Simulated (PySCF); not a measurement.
The aim was a calculation of Cl$_{4}$Se, charge -1, doublet, at a GFN2-xTB geometry (a state made from the parent by changing its charge; the spin is typed, not shown lowest) with HF/STO-3G (PySCF).

PySCF was given this input:
```python
from pyscf import gto, scf

mol = gto.M(
    atom='''
Se    0.02756144   -0.03445544    0.54756758
Cl    0.92597509   -1.15043850   -1.02255767
Cl    1.87887020    1.38756455    0.60697335
Cl   -1.10222361    1.37033284   -1.28544637
Cl   -1.75774455   -1.53854800    0.60589553
''',
    basis='sto-3g',
    charge=-1,
    spin=3,
    verbose=3,
)

mf = scf.UHF(mol)
mf.kernel()
```

What the program printed (banner, timings and long lists left out):

```
converged SCF energy = -4191.66909070818  <S^2> = 3.7899462  2S+1 = 4.0199235
```

**Question.** What went wrong, and how is it mended?

**Answer.** The spin was typed as 3, another state of the same parity. The run ends without an error, but with the wrong result: -4191.66909 Eh against -4191.80763 Eh for the correct input (86.9 kcal/mol). Signs: electrons (alpha, beta) 53, 50 in place of 52, 51; <S^2> 3.79 in place of 0.76. Mend: spin=1.
```diff
     charge=-1,
-    spin=3,
+    spin=1,
 )
```
